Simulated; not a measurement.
Reactions of GaH₆NSiTe, SMILES `N[SiH]([GaH2])[TeH]`.

Computed with an electronic-structure code on PBE0-D4/def2-TZVP structures; ΔE is electronic, products minus reactants. CCSD(T)/CBS adds triple-zeta CCSD(T) − MP2 to the extrapolated MP2 energy (def2 sets, frozen cores). This one scheme is used for every species. DFT in def2-TZVPP. def2 core potentials past Kr. For As, Ga, Te outer-core shells are correlated without core-valence functions, which leaves a few kJ/mol of doubt a bond. Scalar relativity is left out up to krypton. Each species was taken in one conformer, which may not be the lowest. Close contacts that the SMILES don't draw, and that count in the energies: Te···Ga 2.88 Å in `N[SiH]([GaH2])[TeH]`; Ga···S 2.70 Å in `N[SiH](S)[GaH2]`; O···B 1.68 Å in `BCO`.

```json
{"reaction": "`N[SiH]([GaH2])[TeH]` + H₂O → `N[SiH](O)[GaH2]` + H₂Te", "CCSD(T)/CBS(def2) (kcal/mol)": "?"}
{"reaction": "`N[SiH]([GaH2])[TeH]` + `BC[SiH2]F` → `B[CH]([GaH2])[SiH2]F` + `N[SiH2][TeH]`", "CCSD(T)/CBS(def2) (kcal/mol)": "?"}
{"reaction": "`N[SiH]([GaH2])[TeH]` + `BF` → `N[SiH]([GaH2])BF` + H₂Te", "CCSD(T)/CBS(def2) (kcal/mol)": "29.7"}
{"reaction": "`N[SiH]([GaH2])[TeH]` + `C[SiH2]C` → `C[SiH](C)[TeH]` + `N[SiH2][GaH2]`", "CCSD(T)/CBS(def2) (kcal/mol)": "8.1"}
{"reaction": "`N[SiH]([GaH2])[TeH]` + `C#CF` → `FC#C[TeH]` + `N[SiH2][GaH2]`", "CCSD(T)/CBS(def2) (kcal/mol)": "30.7"}
{"reaction": "`N[SiH]([GaH2])[TeH]` + CH₄ → `C[SiH](N)[GaH2]` + H₂Te", "CCSD(T)/CBS(def2) (kcal/mol)": "26.2"}
{"reaction": "`N[SiH]([GaH2])[TeH]` + H₂S → `N[SiH](S)[GaH2]` + H₂Te", "CCSD(T)/CBS(def2) (kcal/mol)": "6.4"}
{"reaction": "`N[SiH]([GaH2])[TeH]` + `N[AsH2]` → `N[AsH][GaH2]` + `N[SiH2][TeH]`", "CCSD(T)/CBS(def2) (kcal/mol)": "?"}
{"reaction": "`N[SiH]([GaH2])[TeH]` + H₂ → H₂Te + `N[SiH2][GaH2]`", "CCSD(T)/CBS(def2) (kcal/mol)": "20.3"}
{"reaction": "`N[SiH]([GaH2])[TeH]` + `BCO` → `BC[O][GaH2]` + `N[SiH2][TeH]`", "CCSD(T)/CBS(def2) (kcal/mol)": "-5.8"}
```

**Question.** Fill in the missing values. (Best estimate.)

**Answer.** The program gave: `N[SiH]([GaH2])[TeH]` + H₂O → `N[SiH](O)[GaH2]` + H₂Te: +0.5 kcal/mol; `N[SiH]([GaH2])[TeH]` + `BC[SiH2]F` → `B[CH]([GaH2])[SiH2]F` + `N[SiH2][TeH]`: +1.1 kcal/mol; `N[SiH]([GaH2])[TeH]` + `N[AsH2]` → `N[AsH][GaH2]` + `N[SiH2][TeH]`: -2.3 kcal/mol.

Largest T1 diagnostic: 0.015, for `BC[O][GaH2]`.

Wall times of runs on species here (2 to 12 atoms): PBE0-D4/def2-TZVPP single point (23 runs), 0.05 to 7 s each on 2 to 4 threads; PBE0-D4/def2-TZVP relaxation (23 runs), 0.15 s to 2.7 min each on 2 to 4 threads, plus one NVIDIA H100 GPU for one of the runs; CCSD(T)/def2-TZVPP single point (23 runs), 0.1 s to 6.2 min each on 2 to 4 threads, plus one NVIDIA H100 GPU for one of the runs; PBE0-D4/def2-TZVP vibrational analysis (22 runs), 0.15 s to 3.2 min each on 2 to 4 threads, plus one NVIDIA H100 GPU for one of the runs. They ran on various AMD EPYC, Arm Neoverse and Intel Xeon processors (where recorded). Some hosts and some GPUs were shared, and the program was a development build.
